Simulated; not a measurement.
The seaborgium ion Sg2+, 104 electrons, occupied as [Rn] 5f14 6d3 7s1.

Calculated with a radial shooting solver on a logarithmic mesh with Libxc functionals: scalar-relativistic Kohn-Sham, PBE, spin-unpolarised, spherical densities, finite nucleus; Fermi nuclear charge, rms radius 5.97 fm (estimated from 0.836 A^(1/3) + 0.57 fm).

Energy parts (eV):
part                       energy
total                 -1100794.66
kinetic                1394535.40
electron-nucleus      -2876046.70
Hartree                 397414.22
exchange-correlation    -16697.58

Orbitals (lengths in bohr, moments of r in powers of bohr; r(max) is where P^2 peaks; r(90%) holds 90 % of the orbital's charge):
orbital  occ.  eigenvalue (eV)  r(90%)    r(max)
1s          2        -165718.9  0.0205  0.006076
2s          2        -32862.95  0.0718   0.03813
2p          6        -25620.62  0.0734   0.03432
3s          2        -8676.471   0.174    0.1094
3p          6        -6726.212   0.189    0.1161
3d         10        -5398.020   0.179   0.09577
4s          2        -2406.517   0.362    0.2424
4p          6        -1773.685   0.403    0.2667
4d         10        -1267.499   0.425    0.2692
4f         14        -776.0428   0.421    0.2283
5s          2        -596.9894   0.712    0.4875
5p          6        -390.2619   0.821    0.5516
5d         10        -211.4958   0.957    0.6104
5f         14         -47.9133    1.33    0.7031
6s          2        -108.7199    1.53    0.9977
6p          6         -58.3137    1.96     1.216
6d          3         -20.1442    3.10     1.679
7s          1         -21.7516    3.81     2.383
7p          0         -13.2032    5.14     3.202

The highest occupied level is 6d at -20.144 eV. Summed over all electrons, <r^2> = 60.93 bohr^2, which gives a Langevin (diamagnetic) susceptibility term of -48.3 x 10^-6 cm^3/mol. The density falls to 0.001 e/bohr^3 at r = 4.08 bohr. The electron density at the nucleus is 2.341e+07 e/bohr^3 (large components only). For comparison, the ionisation energy in NIST's Atomic Spectra Database is 25.8 eV (semi-empirical). In exact Kohn-Sham theory the highest level is minus the ionisation energy, but local and semilocal functionals leave it too shallow, through self-interaction and a potential that decays too fast; potentials with the right tail come closer.

Beside tabulated values, note that spin-unpolarised runs miss the spin-polarisation part of the exchange energy of open shells, and scalar-relativistic runs lack spin-orbit coupling.

Run time: the calculation behind this took 0.26 s (wall time) on one thread (processor not recorded).
